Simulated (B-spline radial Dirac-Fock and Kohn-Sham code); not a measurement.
# Photoemission from Am at 12000 eV, detector at θ = 90°, φ = 0°

System: the free americium atom, configuration [Rn] 5f7 7s2. Calculated with a B-spline atomic structure program, using Dirac-Hartree-Slater photoionisation with a Latter tail; cross sections with all multipoles, angular parameters from the dipole term and its interference with E2. Thresholds are tabulated edges, those marked * orbital energies of the model. For linearly polarised light dσ/dΩ = σ/(4π) [1 + β P₂(cos θ) + (δ + γ cos²θ) sin θ cos φ], with θ from the polarisation vector and φ the angle between the beam and the projection of the electron momentum on the plane normal to the polarisation. The dipole factor is 1 + βP₂ and the non-dipole term is the rest of the bracket. Open shells are filled statistically over j.

| subshell | threshold (eV) | σ (kb) | β | γ | δ | dipole factor | non-dipole term | dσ/dΩ (kb/sr) |
| --- | --- | --- | --- | --- | --- | --- | --- | --- |
| 3s | 6133.0 | 4.00 | 1.79 | 0.27 | -0.008 | 0.104 | -0.008 | 0.0306 |
| 3p1/2 | 5739.0 | 5.85 | 1.58 | 0.06 | -0.004 | 0.209 | -0.004 | 0.0957 |
| 3p3/2 | 4698.0 | 10.6 | 1.69 | 0.12 | 0.037 | 0.154 | +0.037 | 0.161 |
| 3d3/2 | 4096.0 | 7.23 | 1.34 | 1.10 | 0.165 | 0.331 | +0.165 | 0.285 |
| 3d5/2 | 3890.0 | 9.01 | 1.21 | 1.22 | 0.173 | 0.394 | +0.173 | 0.407 |
| 4s | 1620.0 | 1.23 | 1.81 | -0.10 | -0.009 | 0.093 | -0.009 | 0.00824 |
| 4p1/2 | 1438.0 | 1.59 | 1.65 | 0.26 | -0.007 | 0.174 | -0.007 | 0.0210 |
| 4p3/2 | 1165.0 | 2.72 | 1.77 | 0.38 | 0.033 | 0.115 | +0.033 | 0.0322 |
| 4d3/2 | 880.0 | 1.64 | 1.38 | 1.36 | 0.136 | 0.310 | +0.136 | 0.0582 |
| 4d5/2 | 829.0 | 2.04 | 1.19 | 1.40 | 0.158 | 0.404 | +0.158 | 0.0913 |
| 4f5/2 | 461.0 | 0.268 | 0.81 | 1.77 | 0.421 | 0.597 | +0.421 | 0.0217 |
| 4f7/2 | 446.0 | 0.318 | 0.76 | 1.75 | 0.440 | 0.618 | +0.440 | 0.0268 |
| 5s | 365.0 | 0.338 | 1.82 | -0.14 | -0.009 | 0.091 | -0.009 | 0.00219 |
| 5p1/2 | 298.0 | 0.402 | 1.66 | 0.32 | -0.008 | 0.169 | -0.008 | 0.00513 |
| 5p3/2 | 219.0 | 0.665 | 1.78 | 0.45 | 0.032 | 0.109 | +0.032 | 0.00744 |
| 5d3/2 | 116.0 | 0.333 | 1.38 | 1.40 | 0.131 | 0.308 | +0.131 | 0.0116 |
| 5d5/2 | 106.0 | 0.409 | 1.18 | 1.43 | 0.155 | 0.409 | +0.155 | 0.0184 |
| 5f5/2 | 7.62* | 0.0147 | 0.80 | 1.77 | 0.416 | 0.602 | +0.416 | 0.00119 |
| 5f7/2 | 6.29* | 0.0169 | 0.75 | 1.75 | 0.436 | 0.624 | +0.436 | 0.00142 |
| 6s | 54.53* | 0.0687 | 1.82 | -0.15 | -0.009 | 0.090 | -0.009 | 0.000443 |
| 6p1/2 | 34.60* | 0.0687 | 1.66 | 0.33 | -0.009 | 0.168 | -0.009 | 0.000870 |
| 6p3/2 | 23.31* | 0.100 | 1.79 | 0.46 | 0.032 | 0.107 | +0.032 | 0.00111 |
| 7s | 5.29* | 0.00571 | 1.82 | -0.15 | -0.009 | 0.090 | -0.009 | 3.68e-05 |
